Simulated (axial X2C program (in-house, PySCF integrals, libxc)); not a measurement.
**RfSe⁺: the levels of the configuration d0 s1 p(π)0**

Computed with an in-house all-electron X2C program for linear molecules (integrals from PySCF): two-component X2C with atomic mean-field Coulomb and Gaunt terms, basis Rf dyall-v3z, Se dyall-v3z (cores contracted in-house). Orbitals come from Hartree–Fock averaged over the configuration Rf d0 s1 p(π)0; CI then distributes these electrons over the d, s, p(π) shells of Rf.

R = 2.310 Å (near the minimum of the configuration average).

Lowest levels of this model:

```tsv
Ω	energy (cm⁻¹)	g∥	configuration
1/2	0	1.98	100% s1
3/2	11251	2.04	100% d1
5/2	15455	6.00	100% d1
1/2	16946	0.45	100% d1
3/2	23882	3.96	100% d1
```

g∥ is the magnitude of 2⟨Lz + ge Sz⟩ for the +Ω component.

(1) From Ω and g∥ of the lowest level, whose 2⟨Lz + ge Sz⟩ is positive, find ⟨Sz⟩ and ⟨Lz⟩ (ge = 2.0023).

Occupations of the active spinors in the lowest level by ω, shell by shell in order of energy: -5/2: 0.00; -3/2: 0.00 0.00 0.00; -1/2: 0.00 0.00 0.00 0.00; 1/2: 0.00 0.00 1.00 0.00; 3/2: 0.00 0.00 0.00; 5/2: 0.00. The leading determinant has weight 1.00 among 4.

This point took 9.7 s on 1 thread of Arm Neoverse N1, on a shared host.

Dynamic correlation is missing, so gaps between terms are too wide and other configurations may lie lower; the lowest level listed is that of this model, not necessarily the ground state. For d shells the ligand-field splittings (σ, π, δ) and their order can be off by a thousand cm⁻¹ or more. At most 6 roots were kept for each Ω > 0 (twice that for Ω = 0) within 3.2 eV of the lowest, so higher up levels can be missing between those listed; levels with Ω > 0 are doubly degenerate and listed once, Ω = 0 levels singly. Some active spinors are only partly of the character that their shell is named for, so the shell names and counts are nominal. States that fill the shells left empty in the average are placed too high. Along the bond the averaged SCF switches between close solutions, so this one may not be the lowest.

Answers

(1) Ω = ⟨Lz⟩ + ⟨Sz⟩ = 1/2 and ⟨Lz⟩ + ge⟨Sz⟩ = 0.990, so ⟨Sz⟩ = 0.49 and ⟨Lz⟩ = 0.01.
